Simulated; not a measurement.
Results of a calculation; reference values are marked as such.
Fractional charge and spin in the 6p shell of actinium: the spin-up occupation runs from 2 to 3 and the spin-down occupation from 2 to 3; the fullest corner is Ac+, [Hg] 7s2 6p(up 3, down 3). Level of theory: scalar-relativistic Kohn-Sham, BLYP, spin-polarised, spherical densities, point nucleus (a radial shooting solver on a logarithmic mesh with Libxc functionals). Energy (eV) minus the two flat planes that join the four corners (they meet along the diagonal where the two added fractions sum to one electron); zero is where a piecewise linear energy would lie.

down \ up,2,2.25,2.5,2.75,3
2,0.000,-0.970,-1.288,-0.962,0.000
2.25,-0.970,-1.243,-0.873,0.131,-0.905
2.5,-1.288,-0.873,0.174,-0.820,-1.200
2.75,-0.962,0.131,-0.820,-1.158,-0.894
3,0.000,-0.905,-1.200,-0.894,0.000

Corners above the fullest one (they belong to Ac2+ and the next ion): (up 3, down 2) 31.497 eV, (up 2, down 3) 31.497 eV, (up 2, down 2) 73.651 eV. With half an added electron in each spin the energy lies 0.174 eV from the planes, and with half an added electron in spin up alone -1.288 eV. The planes are only a guide here: the flat-plane condition holds for ground states with one frontier orbital, while this shell lies below other occupied shells, so the corners above the fullest one are inner-hole states and not the ground states of those ions.

Timing: 15 timed runs behind this took 0.33 to 0.35 s of wall time each (median 0.33 s), on one thread of Arm Neoverse V2. The hosts were shared with other jobs, which can slow a run.
